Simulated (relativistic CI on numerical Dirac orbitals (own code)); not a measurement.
## The 5f ions of charge 4+

Computed by Dirac-Coulomb-Breit CI, KLI orbitals optimised for each configuration, model QED, valence Slater integrals scaled by 0.75 (own radial code, finite nucleus).

Each species is treated in one configuration, given outside its closed core, with all valence electrons in the open shell. Radial values are for the open shell of highest l, unscaled and averaged over j; ζ includes the Breit term. Labels give the leading LS character, summed over repeated terms.

```csv
Ion,Configuration,Its lowest level,LS weight (%),ζ (cm⁻¹),g_J,g√(J(J+1)),⟨r⟩ (bohr),⟨r²⟩ (bohr²)
Pa⁴⁺,5f,²F°5/2,100,1565,0.856,2.53,1.407,2.357
U⁴⁺,5f²,³H4,89,1842,0.824,3.68,1.343,2.146
Np⁴⁺,5f³,⁴I°9/2,83,2131,0.760,3.78,1.288,1.973
Pu⁴⁺,5f⁴,⁵I4,80,2434,0.646,2.89,1.239,1.826
Am⁴⁺,5f⁵,?,?,?,?,?,?,?
Cm⁴⁺,5f⁶,J = 0 (mixed),42,3085,,0.00,1.156,1.589
Bk⁴⁺,5f⁷,⁸S°7/2,72,3436,1.904,7.56,1.12,1.493
Cf⁴⁺,5f⁸,⁷F6,65,3804,1.423,9.22,1.087,1.407
Es⁴⁺,5f⁹,⁶H°15/2,62,4191,1.268,10.13,1.057,1.33
Fm⁴⁺,5f¹⁰,⁵I8,71,4596,1.208,10.25,1.029,1.261
Md⁴⁺,5f¹¹,⁴I°15/2,88,5022,1.182,9.44,1.003,1.198
No⁴⁺,5f¹²,³H6,96,5467,1.160,7.52,0.9786,1.141
Lr⁴⁺,5f¹³,²F°7/2,100,5934,1.142,4.53,0.9557,1.089
```

Q: Fill in the row of Am⁴⁺.

A: Its lowest level ⁶H°5/2; LS weight (%) 62; ζ (cm⁻¹) 2752; g_J 0.441; g√(J(J+1)) 1.30; ⟨r⟩ (bohr) 1.195; ⟨r²⟩ (bohr²) 1.699.

Run times: 13 timed runs behind this needed 0.17 to 0.25 s of wall time each (median 0.19 s), on one thread (processor not recorded).
